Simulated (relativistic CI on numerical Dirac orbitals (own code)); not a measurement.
# Sensitivity of the levels of Ds⁹¹⁺ to α and to the nuclear radius

Computed by Dirac-Coulomb-Breit CI, KLI orbitals optimised for each configuration, derivatives by finite differences, unscaled Slater integrals, QED left out (own radial code, finite nucleus).

CI space (outside the closed core [Ne]): 3s²3p⁶3d, 3s²3p⁵3d², 3s3p⁶3d², 3s²3p⁶4s, 3s²3p⁶4p, 3p⁶3d³, 3p⁵3d⁴. Double excitations out of closed p, d and f shells are left out; levels of such configurations are missing from the list, as are those of other unlisted configurations, and high levels can miss mixing partners.

With x = (α/α₀)² − 1 an excitation energy changes as ω = ω₀ + qx; K = 2q/ω₀ is the relative enhancement. Terms are leading LS components, so labels can repeat. The field-shift factor is F = δν/δ⟨r²⟩ for the transition from the lowest level.

Lowest level 3s²3p⁶3d ²D3/2.

```tsv
Level	ω₀ (cm⁻¹)	q (cm⁻¹)	K	F (GHz/fm²)
3s²3p⁵3d² ⁴D°3/2	3521038	469600	0.267	708
3s²3p⁵3d² ⁴D°1/2	3596068	494200	0.275	717
3s²3p⁵3d² ⁴F°5/2	3611418	455500	0.252	711
3s²3p⁵3d² ²G°7/2	3615576	430100	0.238	707
3s²3p⁶3d ²D5/2	3884749	4.083e+06	2.1	935
3s²3p⁵3d² ²P°3/2	3979399	510600	0.257	733
3s²3p⁵3d² ⁴D°5/2	7314879	4.531e+06	1.24	1640
3s²3p⁵3d² ⁴G°9/2	7346869	4.49e+06	1.22	1640
3s²3p⁵3d² ⁴F°7/2	7410641	4.514e+06	1.22	1640
3s²3p⁵3d² ²H°11/2	7478051	4.459e+06	1.19	1640
3s²3p⁵3d² ⁴D°3/2	7479278	4.538e+06	1.21	1640
3s²3p⁵3d² ⁴P°5/2	7492072	4.522e+06	1.21	1640
3s²3p⁵3d² ²G°7/2	7514799	4.499e+06	1.2	1640
```

At this charge energies of transitions that change n are usually good to better than 1 %, and those within a shell (Δn = 0) to a few per cent.
